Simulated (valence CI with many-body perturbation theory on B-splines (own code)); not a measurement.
**E1 line list for Cn107+**

Level of theory: valence CI with perturbative core correlation (CI+MBPT): three valence electrons over a frozen Dirac-Fock core [He], radial functions for each j: 11 s, 11 p, 10 d, 8 f, 5 g, 2 h, with the one-electron correlation potential Σ1 (screened to all orders), the two-electron term Σ2, the three-electron term Σ3, Breit, model QED; selected single and double excitations, second order for the rest, scaled by the run's own slope (own B-spline code, finite nucleus).

No measured spectrum was set against this ion. As an estimate, large intervals hold to a few tenths of a per cent, small ones and those within an open d or f shell to about a per cent. The start configuration was taken from a lighter ion of the sequence.

Lines 201 to 250 of 550 in falling wavelength, among levels below 48863 eV, chosen from the strongest by gf and those to the six lowest levels. Wavelengths and rates use the calculated energies. Electric multipoles are in the length gauge, E1 and E2 with the static RPA response of the core. Weak lines are less certain than strong ones. Lines between different terms over intervals too small for the method are left out, as are lines whose strength nearly cancels. The highest levels of a list are the least certain.

Levels are named by their leading jj configuration (3d3/2^4 stands for four electrons in 3d with j = 3/2), which in mixed levels can hold well under half, so a name can repeat and another be missing. Letters in brackets count levels of one name in rising energy.

| λ vac (nm) | Upper | Lower | A (s⁻¹) | S (a.u.) with core polarisation | S without |
| --- | --- | --- | --- | --- | --- |
| 0.3379 | (2s 2p1/2 5f5/2) J=7/2 | (2s 2p1/2 4d5/2) J=7/2 | 2.22e+13 | 3.38e-03 | 3.38e-03 |
| 0.3331 | (2p1/2 2p3/2 3d3/2) J=7/2 | (2s 2p1/2 4d3/2) J=5/2 | 2.94e+13 | 4.30e-03 | 4.30e-03 |
| 0.3331 | (2s 2p1/2 5g7/2) J=5/2 | (2s 2p1/2 4f5/2) J=3/2 | 5.13e+14 | 5.61e-02 | 5.61e-02 |
| 0.3330 | (2s^2 5g7/2) J=7/2 | (2s 2p1/2 4d3/2) J=5/2 | 2.44e+14 | 3.56e-02 | 3.56e-02 |
| 0.3329 | (2s 2p1/2 5g7/2) J=7/2 [b] | (2s 2p1/2 4f5/2) J=5/2 [b] | 5.29e+14 | 7.71e-02 | 7.71e-02 |
| 0.3329 | (2s 2p1/2 5g7/2) J=5/2 | (2s 2p1/2 4f5/2) J=5/2 [b] | 6.31e+13 | 6.90e-03 | 6.90e-03 |
| 0.3329 | (2p1/2^2 5g7/2) J=7/2 | (2p1/2^2 4f5/2) J=5/2 | 5.77e+14 | 8.40e-02 | 8.40e-02 |
| 0.3329 | (2s 2p1/2 5g7/2) J=7/2 [a] | (2s 2p1/2 4f5/2) J=5/2 [a] | 5.75e+14 | 8.38e-02 | 8.38e-02 |
| 0.3327 | (2s 2p1/2 5g7/2) J=9/2 | (2s 2p1/2 4f5/2) J=7/2 | 5.76e+14 | 1.05e-01 | 1.05e-01 |
| 0.3327 | (2s 2p1/2 5g7/2) J=7/2 [b] | (2s 2p1/2 4f5/2) J=7/2 | 4.74e+13 | 6.89e-03 | 6.89e-03 |
| 0.3326 | (2s^2 5g7/2) J=7/2 | (2s^2 4f5/2) J=5/2 | 2.97e+14 | 4.31e-02 | 4.31e-02 |
| 0.3324 | (2s 2p1/2 5f7/2) J=5/2 | (2s 2p1/2 4d5/2) J=3/2 | 3.11e+14 | 3.38e-02 | 3.38e-02 |
| 0.3323 | (2p1/2^2 5f7/2) J=7/2 | (2p1/2^2 4d5/2) J=5/2 | 3.51e+14 | 5.09e-02 | 5.09e-02 |
| 0.3322 | (2s 2p1/2 5f7/2) J=7/2 [b] | (2s 2p1/2 4d5/2) J=5/2 [b] | 3.19e+14 | 4.61e-02 | 4.61e-02 |
| 0.3321 | (2s 2p1/2 5f7/2) J=5/2 | (2s 2p1/2 4d5/2) J=5/2 [b] | 3.76e+13 | 4.08e-03 | 4.08e-03 |
| 0.3320 | (2s 2p1/2 5f7/2) J=7/2 [a] | (2s 2p1/2 4d5/2) J=5/2 [a] | 3.47e+14 | 5.01e-02 | 5.01e-02 |
| 0.3320 | (2s^2 5f7/2) J=7/2 | (2s^2 4d5/2) J=5/2 | 2.92e+14 | 4.22e-02 | 4.22e-02 |
| 0.3318 | (2s 2p1/2 5f7/2) J=9/2 | (2s 2p1/2 4d5/2) J=7/2 | 3.51e+14 | 6.32e-02 | 6.32e-02 |
| 0.3317 | (2s 2p1/2 5f7/2) J=7/2 [b] | (2s 2p1/2 4d5/2) J=7/2 | 2.86e+13 | 4.12e-03 | 4.12e-03 |
| 0.3306 | (2s^2 5f7/2) J=7/2 | (2s 2p1/2 4p3/2) J=5/2 | 5.77e+13 | 8.23e-03 | 8.23e-03 |
| 0.3245 | (2p1/2^2 5d3/2) J=3/2 | (2p1/2^2 4p3/2) J=3/2 | 3.62e+13 | 2.44e-03 | 2.44e-03 |
| 0.3235 | (2s 2p1/2 5d3/2) J=5/2 | (2s 2p1/2 4p3/2) J=5/2 | 2.65e+13 | 2.65e-03 | 2.65e-03 |
| 0.3133 | (2s 2p1/2 5f5/2) J=3/2 | (2s 2p1/2 4d3/2) J=1/2 | 2.49e+14 | 1.51e-02 | 1.51e-02 |
| 0.3131 | (2p1/2^2 5f5/2) J=5/2 | (2p1/2^2 4d3/2) J=3/2 | 3.33e+14 | 3.02e-02 | 3.02e-02 |
| 0.3130 | (2s 2p1/2 5f5/2) J=5/2 [b] | (2s 2p1/2 4d3/2) J=3/2 [b] | 2.73e+14 | 2.48e-02 | 2.48e-02 |
| 0.3130 | (2s 2p1/2 5f5/2) J=3/2 | (2s 2p1/2 4d3/2) J=3/2 [b] | 7.94e+13 | 4.81e-03 | 4.81e-03 |
| 0.3127 | (2s 2p1/2 5f5/2) J=5/2 [a] | (2s 2p1/2 4d3/2) J=3/2 [a] | 3.25e+14 | 2.94e-02 | 2.94e-02 |
| 0.3126 | (2s 2p1/2 5f5/2) J=7/2 | (2s 2p1/2 4d3/2) J=5/2 | 1.73e+14 | 2.09e-02 | 2.09e-02 |
| 0.3126 | (2s 2p1/2 5f5/2) J=5/2 [b] | (2s 2p1/2 4d3/2) J=5/2 | 2.85e+13 | 2.58e-03 | 2.58e-03 |
| 0.3125 | (2s^2 5f5/2) J=5/2 | (2s^2 4d3/2) J=3/2 | 3.27e+14 | 2.95e-02 | 2.95e-02 |
| 0.3123 | (2s 2p1/2 5f5/2) J=7/2 | (2s^2 4f5/2) J=5/2 | 1.55e+14 | 1.86e-02 | 1.86e-02 |
| 0.3121 | (2s 2p1/2 5d5/2) J=7/2 | (2s^2 4d5/2) J=5/2 | 3.02e+13 | 3.63e-03 | 3.63e-03 |
| 0.3120 | (2s 2p1/2 5d5/2) J=5/2 [b] | (2s 2p3/2 3p1/2) J=3/2 [b] | 5.63e+13 | 5.06e-03 | 5.06e-03 |
| 0.3117 | (2p1/2^2 5d5/2) J=5/2 | (2p1/2^2 4p3/2) J=3/2 | 1.74e+14 | 1.56e-02 | 1.56e-02 |
| 0.3115 | (2s 2p1/2 5d5/2) J=3/2 | (2s 2p3/2 3p1/2) J=1/2 | 6.00e+13 | 3.58e-03 | 3.58e-03 |
| 0.3109 | (2s 2p1/2 5d5/2) J=7/2 | (2s 2p1/2 4p3/2) J=5/2 | 1.50e+14 | 1.78e-02 | 1.78e-02 |
| 0.3106 | (2s 2p1/2 5d5/2) J=5/2 [a] | (2s 2p1/2 4p3/2) J=3/2 [a] | 1.65e+14 | 1.46e-02 | 1.46e-02 |
| 0.3100 | (2s 2p1/2 5d5/2) J=5/2 [b] | (2s 2p1/2 4p3/2) J=3/2 [b] | 9.42e+13 | 8.31e-03 | 8.31e-03 |
| 0.3099 | (2s 2p1/2 5d5/2) J=3/2 | (2s 2p1/2 4p3/2) J=1/2 | 7.52e+13 | 4.42e-03 | 4.42e-03 |
| 0.3099 | (2s^2 5d5/2) J=5/2 | (2s^2 4p3/2) J=3/2 | 1.60e+14 | 1.41e-02 | 1.41e-02 |
| 0.2726 | (2s 2p1/2 5p1/2) J=3/2 | (2s 2p1/2 4s) J=1/2 [b] | 6.47e+13 | 2.59e-03 | 2.59e-03 |
| 0.2721 | (2p1/2^2 5p1/2) J=1/2 | (2p1/2^2 4s) J=1/2 | 1.52e+14 | 3.02e-03 | 3.02e-03 |
| 0.2715 | (2s 2p1/2 5p1/2) J=1/2 [a] | (2s 2p1/2 4s) J=1/2 [a] | 1.44e+14 | 2.85e-03 | 2.85e-03 |
| 0.2715 | (2s 2p1/2 5p1/2) J=3/2 | (2s 2p1/2 4s) J=3/2 | 8.48e+13 | 3.35e-03 | 3.35e-03 |
| 0.2710 | (2s^2 5p1/2) J=1/2 | (2s^2 4s) J=1/2 | 1.52e+14 | 2.99e-03 | 2.98e-03 |
| 0.2707 | (2s 2p1/2 5p1/2) J=1/2 [b] | (2s 2p1/2 4s) J=3/2 | 1.30e+14 | 2.54e-03 | 2.54e-03 |
| 0.2366 | (2s 2p1/2 5d3/2) J=5/2 | (2s 2p1/2 4p1/2) J=3/2 | 6.70e+13 | 2.63e-03 | 2.63e-03 |
| 0.2181 | (2s^2 6g7/2) J=7/2 | (2s 2p1/2 4d3/2) J=5/2 | 8.95e+13 | 3.66e-03 | 3.66e-03 |
| 0.2179 | (2s^2 6g7/2) J=7/2 | (2s^2 4f5/2) J=5/2 | 1.01e+14 | 4.12e-03 | 4.12e-03 |
| 0.2176 | (2s^2 6f7/2) J=7/2 | (2s^2 4d5/2) J=5/2 | 1.50e+14 | 6.09e-03 | 6.09e-03 |

The calculation behind this took 1.7 min of wall time on one thread of Arm Neoverse V1. The host was shared, so the time is rough.
